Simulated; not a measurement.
Results of a calculation; reference values are marked as such.
Fm+, configuration [Rn] 5f12 7s1 (the NIST ground configuration). Code: a radial shooting solver on a logarithmic mesh with Libxc functionals. Model: Dirac Kohn-Sham, XLYP, spin-unpolarised, spherical densities, finite nucleus; open shells fill j = l - 1/2 first; Fermi nuclear charge, rms radius 5.89 fm (estimated from 0.836 A^(1/3) + 0.57 fm).

Radial electron density D(r) = 4 pi r^2 rho(r):

r (bohr)  D(r) (e/bohr)
0.002163          84.10
0.003003          111.5
0.004168          138.7
0.00574           158.1
0.007968          163.3
0.01106           153.0
0.01523           141.8
0.02115           152.5
0.02936           185.2
0.04043           195.8
0.05612           167.8
0.0779            170.6
0.1081            195.3
0.1489            148.2
0.2067            132.8
0.287             138.6
0.3952            73.51
0.5487            51.77
0.7616            41.95
1.049             23.92
1.456             12.39
2.021             4.551
2.806             1.239
3.864            0.3838
5.364           0.08876
7.446          0.007839
10.25         0.0001681

D(r) has 4 maxima, at r = 0.00747, 0.0370, 0.105, 0.255 bohr, and minima at 0.0160, 0.0653, 0.183 bohr, inside which lie 2.12, 10.78, 30.26 electrons.

Run time: the calculation behind this needed 0.18 s of wall time on one thread (processor not recorded).
